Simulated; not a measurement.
Values are calculated unless marked as measured or tabulated.
All-electron atom: Fm45+ in [Kr] 4d10 4f9 (the NIST ground configuration). Code: a radial shooting solver on a logarithmic mesh with Libxc functionals. Model: scalar-relativistic Kohn-Sham, r2SCAN, spin-polarised, spherical densities, finite nucleus; open shells are filled with parallel spins first (spin-orbit coupling, left out, can overturn this in heavy ions); meta-GGA in the generalised Kohn-Sham scheme; Fermi nuclear charge, rms radius 5.89 fm (estimated from 0.836 A^(1/3) + 0.57 fm).

Radial electron density D(r) = 4 pi r^2 rho(r):

r (bohr),D(r) (e/bohr),spin D(r)
0.00116,41.14,-0.000397
0.001308,47.08,-0.000452
0.001475,53.67,-0.000511
0.001663,60.90,-0.000575
0.001875,68.76,-0.000643
0.002114,77.18,-0.000715
0.002384,86.08,-0.000790
0.002688,95.33,-0.000865
0.00303,104.7,-0.000942
0.003417,114.0,-0.00102
0.003852,123.0,-0.00109
0.004343,131.1,-0.00117
0.004897,138.1,-0.00124
0.005521,143.6,-0.00133
0.006225,147.3,-0.00144
0.007019,148.7,-0.00158
0.007914,148.0,-0.00179
0.008923,145.3,-0.00210
0.01006,141.0,-0.00254
0.01134,136.0,-0.00316
0.01279,131.5,-0.00401
0.01442,128.8,-0.00511
0.01626,129.2,-0.00645
0.01833,133.9,-0.00795
0.02067,143.2,-0.00945
0.0233,156.5,-0.0106
0.02628,171.9,-0.0109
0.02963,186.6,-0.00942
0.0334,197.3,-0.00471
0.03766,201.0,0.00584
0.04246,196.6,0.0271
0.04788,185.5,0.0681
0.05398,171.8,0.146
0.06086,161.2,0.291
0.06862,158.7,0.554
0.07737,165.8,1.01
0.08724,179.0,1.77
0.09836,190.5,2.96
0.1109,191.5,4.70
0.125,178.1,7.06
0.141,153.6,10.0
0.159,128.1,13.4
0.1792,112.3,16.7
0.2021,110.9,19.4
0.2278,118.7,20.8
0.2569,124.3,20.4
0.2896,118.1,18.1
0.3266,97.88,14.4
0.3682,69.59,10.2
0.4151,41.91,6.34
0.4681,21.13,3.39
0.5278,8.793,1.54
0.595,2.974,0.576
0.6709,0.8017,0.175
0.7564,0.1684,0.0416
0.8529,0.02687,0.00753
0.9616,0.003157,0.000997

D(r) has 4 maxima, at r = 0.00719, 0.0374, 0.106, 0.259 bohr, and minima at 0.0151, 0.0665, 0.193 bohr, inside which lie 1.82, 10.74, 30.35 electrons.

Run time: the calculation behind this took 0.19 s (wall time) on one thread (processor not recorded).
